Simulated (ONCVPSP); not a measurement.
## Building the ONCV potential for terbium (Tb) (PBEsol, scalar-relativistic).

ONCVPSP 4.0.1 input, shortened (lines: element, Z, core and valence counts, functional; n l f; lmax; l rc ep ncon nbas qcut; lloc lpopt rc5 dvloc0; l nproj debl; icmod fcfact rcfact), PBEsol, scalar-relativistic:

```
  Tb 65.00   11    2  -116133      upf
    1    0    2.00
    2    0    2.00
    2    1    6.00
    3    0    2.00
    3    1    6.00
    3    2   10.00
    4    0    2.00
    4    1    6.00
    4    2   10.00
    5    0    2.00
    5    1    6.00
    4    3    9.00
    6    0    2.00
    3
    0    2.60    0.00    5    8    3.20
    1    2.75    0.22    4    7    3.20
    2    2.30    0.06    3    6    4.80
    3    1.10    0.00    4    8   15.70
    4    5    1.00    1.00
    0    2    2.70
    1    2    2.10
    2    3    3.80
    3    2    2.50
    3    3.25    1.10
```

All-electron outer shells of the reference configuration (PBEsol, scalar-relativistic, ld1.x):

| shell | level (eV) | outermost node (bohr) | outermost maximum (bohr) |
| --- | --- | --- | --- |
| 6s | -3.72 | 1.60 | 3.49 |
| 4f | -3.07 | – | 0.56 |

(1) Does this generation succeed?

Answers

(1) No. ONCVPSP 4.0.1 stopped with "sratom123: lschfb convergence ERROR n,l,iter= 4 3 4": the all-electron bound-state solver failed for one shell.

Timing: the ONCVPSP run behind this lasted 0.07 s of wall time on one thread (processor not recorded).
